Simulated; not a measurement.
Gas-phase electronic energies from the program, PBE0-D4/def2-TZVP geometries. CCSD(T)/CBS adds triple-zeta CCSD(T) − MP2 to the extrapolated MP2 energy (def2 sets, frozen cores). This one scheme is used for every species. DFT in def2-TZVPP. Each species was taken in one conformer, which may not be the lowest.

Consider the ligand exchange at the Si–N bond: `C[Si](N)(O)[SiH3]` + H₂S → `C[Si](O)([SiH3])S` + NH₃.

CCSD(T)/CBS gives -2.8 kcal/mol.

(1) Another level gave -3.3 kcal/mol. Which?
A. HF/def2-TZVPP
B. SCS-MP2/def2-TZVPP
C. r2SCAN/def2-TZVPP
D. PBE-D4/def2-TZVPP

Largest T1 diagnostic among the species: 0.012.

## Answers

(1) C. r2SCAN -3.3, SCS-MP2/def2-TZVPP -2.2, HF/def2-TZVPP -0.1, PBE-D4 -4.7 kcal/mol.

In def2-TZVPP, CCSD(T) changes the Hartree–Fock value by −2.0 kcal/mol (the triples alone add −0.7 kcal/mol) and MP2 changes it by −3.1 kcal/mol. The D4 term adds −0.9 kcal/mol with B3LYP and −0.5 kcal/mol with PBE0; it sums over pairs of atoms, weighted by their polarisabilities, and B3LYP, whose exchange is more repulsive, gets the larger term.

B3LYP here is the variant with VWN-RPA as its local correlation; programs differ in this.

CCSD(T)/CBS has its own doubt, a few kJ/mol and more with outer-core shells, so smaller differences from it don't rank the levels.

Wall times of runs on species here: PBE0-D4/def2-TZVP relaxation (4 runs), 0.6 to 40 s each. They ran on 2 to 4 threads of AMD EPYC 7R13 or Arm Neoverse V2 (where recorded), plus one NVIDIA H100 GPU for one of the runs. Some shared hosts and GPUs; development build.
